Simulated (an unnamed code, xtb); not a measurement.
PBE against PBE0 for H7NSi3 (SMILES N1[SiH2][SiH2][SiH2]1), multiplicity 1. Each level is taken at its own relaxed geometries (xtb for GFN2-xTB; the unnamed code for the rest; where no basis is named, def2-TZVP; DFT functionals carry a dispersion term only where D3 is named).

The structure compared is the lowest at PBE0 among those that both levels reach and that pass the checks made (modes over 15 cm⁻¹, clear bonding, no singlet with degenerate open orbitals and, where defined, T1 under 0.022 for singlets or 0.03 for open shells and <S²> within 0.1 of the pure value). Its geometry at PBE:

```xyz
11

N     -1.2466    -0.0530     0.4637
Si    -0.2855     1.4075     0.3037
Si     1.4568     0.0619    -0.5419
Si    -0.3085    -1.4327    -0.0825
H     -2.1998    -0.0934     0.8179
H     -0.0457     2.1127     1.6081
H     -0.8887     2.4228    -0.6245
H      1.8347     0.2539    -1.9763
H      2.6917    -0.0616     0.2928
H     -0.9257    -2.1537    -1.2468
H     -0.0827    -2.4643     0.9857
```
Charge 0, spin multiplicity 1.

| quantity | GFN2-xTB | PBE | PBE0 |
|---|---|---|---|
| mean N–H bond (Å) | 1.008 | 1.018 | (withheld) |
| mean N–Si bond (Å) | 1.750 | 1.756 | (withheld) |
| mean Si–H bond (Å) | 1.471 | 1.500 | (withheld) |
| mean Si–Si bond (Å) | 2.329 | 2.358 | (withheld) |
| highest mode (cm⁻¹) | 3462 | 3497 | (withheld) |
| harmonic zero-point energy (kcal/mol) | 39.90 | 41.01 | (withheld) |

Problem. Estimate the withheld PBE0 values from the levels shown.

Solution. 
- mean N–H bond (Å), PBE0: 1.009
- mean N–Si bond (Å), PBE0: 1.741
- mean Si–H bond (Å), PBE0: 1.490
- mean Si–Si bond (Å), PBE0: 2.349
- highest mode (cm⁻¹), PBE0: 3619
- harmonic zero-point energy (kcal/mol), PBE0: 42.47

PBE − PBE0: mean N–H bond (Å) +0.009; mean N–Si bond (Å) +0.014; mean Si–H bond (Å) +0.010; mean Si–Si bond (Å) +0.010; highest mode (cm⁻¹) -122; harmonic zero-point energy (kcal/mol) -1.47.

The ab initio and DFT runs are restricted. Only some starts were tried; other isomers or loose complexes may lie lower. Modes are matched by rank, not by symmetry. 

PBE0 is itself an approximate functional, so these are differences between two approximations. Differences are taken before rounding.
Bonds are judged by distance (1.2 times the sum of covalent radii, 1.32 for bridging hydrogen, 1.5 where pieces are held stiffly; atoms across a flat four-ring of two O, N, S or halogen bridges, and doubly bridged s-block atoms, are not joined).
